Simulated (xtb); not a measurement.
xtb input (GFN2-xTB):

```bash
xtb mol.xyz --gfn 2 --sp --chrg 0 --uhf 1
```
mol.xyz:
```
6

Si    -1.50778772     0.13774757     0.35054881
As     0.78599117    -0.10273817    -0.21715900
H     -2.31214413    -0.74463328    -0.52616254
H     -1.95116584     1.54029198     0.15906993
H     -1.74116208    -0.24603510     1.76427665
H      1.17579141     0.91227013     0.86137954
```

End of the output:

```
         :::::::::::::::::::::::::::::::::::::::::::::::::::::
         ::                     SUMMARY                     ::
         :::::::::::::::::::::::::::::::::::::::::::::::::::::
         :: total energy              -6.092259269847 Eh    ::
         :: gradient norm              0.021674683028 Eh/a0 ::
         :: HOMO-LUMO gap              3.771279986789 eV    ::
         ::.................................................::
         :: SCC energy                -6.123318232653 Eh    ::
         :: -> isotropic ES            0.006690273859 Eh    ::
         :: -> anisotropic ES          0.001016141351 Eh    ::
         :: -> anisotropic XC          0.003860359013 Eh    ::
         :: -> dispersion             -0.003316371131 Eh    ::
         :: repulsion energy           0.031058962806 Eh    ::
         :: add. restraining           0.000000000000 Eh    ::
         :: total charge               0.000000000000 e     ::
         :::::::::::::::::::::::::::::::::::::::::::::::::::::

           -------------------------------------------------
          |                Property Printout                |
           -------------------------------------------------

    * Orbital Energies and Occupations

         #    Occupation            Energy/Eh            Energy/eV
      -------------------------------------------------------------
         1        2.0000           -0.6990864             -19.0231
         2        2.0000           -0.5799758             -15.7819
         3        2.0000           -0.4296633             -11.6917
         4        2.0000           -0.4240356             -11.5386
         5        2.0000           -0.4163608             -11.3298
         6        2.0000           -0.3646983              -9.9239
         7        1.0000           -0.3192925              -8.6884 (HOMO)
         8                         -0.1807005              -4.9171 (LUMO)
         9                         -0.1674661              -4.5570
        10                         -0.1659079              -4.5146
        11                         -0.1368519              -3.7239
        12                         -0.0674627              -1.8358
        13                         -0.0616972              -1.6789
Note: The following floating-point exceptions are signalling: IEEE_UNDERFLOW_FLAG IEEE_DENORMAL
normal termination of xtb
        14                         -0.0305305              -0.8308
        15                          0.0203832               0.5547
        16                          0.0993412               2.7032
        17                          0.1051184               2.8604
        18                          0.4336085              11.7991
       ...                                ...                  ...
        22                          1.0036194              27.3099
      -------------------------------------------------------------
                  HL-Gap            0.1385920 Eh            3.7713 eV
             Fermi-level           -0.2959959 Eh           -8.0545 eV

     #   Z          covCN         q      C6AA      α(0)
     1  14 Si       3.655     0.407    99.785    19.149
     2  33 As       1.886     0.011   231.828    28.560
     3   1 H        0.913    -0.130     6.757     4.066
     4   1 H        0.912    -0.116     6.160     3.882
     5   1 H        0.912    -0.116     6.160     3.882
     6   1 H        0.968    -0.056     4.241     3.219

 Mol. C6AA /au·bohr⁶  :       1205.721866
 Mol. C8AA /au·bohr⁸  :      63031.167641
 Mol. α(0) /au        :         62.757652

Wiberg/Mayer (AO) data.
largest (>0.10) Wiberg bond orders for each atom

 ---------------------------------------------------------------------------
     #   Z sym  total        # sym  WBO       # sym  WBO       # sym  WBO
 ---------------------------------------------------------------------------
     1  14 Si   3.715 --     2 As   1.086     3 H    0.873     5 H    0.870
                             4 H    0.870
     2  33 As   2.225 --     1 Si   1.086     6 H    0.979
     3   1 H    0.983 --     1 Si   0.873
     4   1 H    0.986 --     1 Si   0.870
     5   1 H    0.986 --     1 Si   0.870
     6   1 H    0.997 --     2 As   0.979
 ---------------------------------------------------------------------------

Topologies differ in total number of bonds
Writing topology from bond orders to xtbtopo.mol

molecular dipole:
                 x           y           z       tot (Debye)
 q only:        0.108      -0.094      -0.118
   full:       -0.138       0.069       0.094       0.459
molecular quadrupole (traceless):
                xx          xy          yy          xz          yz          zz
 q only:       -0.863      -0.383       0.425      -0.218      -0.287       0.438
  q+dip:       -1.969       0.026       1.021       0.428      -0.066       0.948
   full:       -2.572       0.454       1.447       1.092      -0.583       1.125

           -------------------------------------------------
          | TOTAL ENERGY               -6.092259269847 Eh   |
          | GRADIENT NORM               0.021674683028 Eh/α |
          | HOMO-LUMO GAP               3.771279986789 eV   |
           -------------------------------------------------

------------------------------------------------------------------------
------------------------------------------------------------------------
 total:
 SCF:
```
